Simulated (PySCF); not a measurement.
**A series of related compounds**

GIAO PBE0/pcSseg-1 with x2c-TZVPall-2c (s decontracted) on the heavy atoms, X2C, PBE0-D3(BJ)/def2-SVP geometries, gas phase, PySCF. M is the heaviest atom of each compound, L the lightest kind of atom bonded to it; the spin change is spin–orbit less spin-free X2C; one conformer each, equivalent atoms averaged; a dash stands where the basis or a missing run makes a value unusable.

Known, with spin–orbit coupling:
| compound | M | σ(M), ppm | δ(M), ppm (reference) | L | σ(L), ppm | spin change at L, ppm | size of Vzz(M), au |
| --- | --- | --- | --- | --- | --- | --- | --- |
| InMe2(CCH) | In | 3211 | 771 (InCl4-) | C | 182.5 | -6.2 | 6.67 |
| InMe2(CN) | In | 3266 | 715 (InCl4-) | C | 181.7 | -6.1 | 6.56 |

**Question.** Fill in the table for: InMe2Cl; InMe2(NH2); InMe2(PH2); InMe2(SiH3); InMe2H.

**Answer.** 
| compound | M | σ(M), ppm | δ(M), ppm (reference) | L | σ(L), ppm | spin change at L, ppm | size of Vzz(M), au |
| --- | --- | --- | --- | --- | --- | --- | --- |
| InMe2Cl | In | 3283 | 698 (InCl4-) | C | 177.9 | -6.2 | 5.73 |
| InMe2(NH2) | In | 3321 | 660 (InCl4-) | C | 188.5 | -5.2 | 5.64 |
| InMe2(PH2) | In | 2887 | 1096 (InCl4-) | C | 178.0 | -6.4 | 6.42 |
| InMe2(SiH3) | In | 2828 | 1155 (InCl4-) | C | 176.0 | -7.2 | 6.87 |
| InMe2H | In | 3005 | 977 (InCl4-) | H | 20.01 | -4.57 | 7.16 |

Timing: 14 timed runs behind this (inputs of 10 to 13 atoms) took 16 s to 2.2 min of wall time each (median 47 s), on one thread of various Arm Neoverse and Intel Xeon processors. The hosts were shared with other jobs.
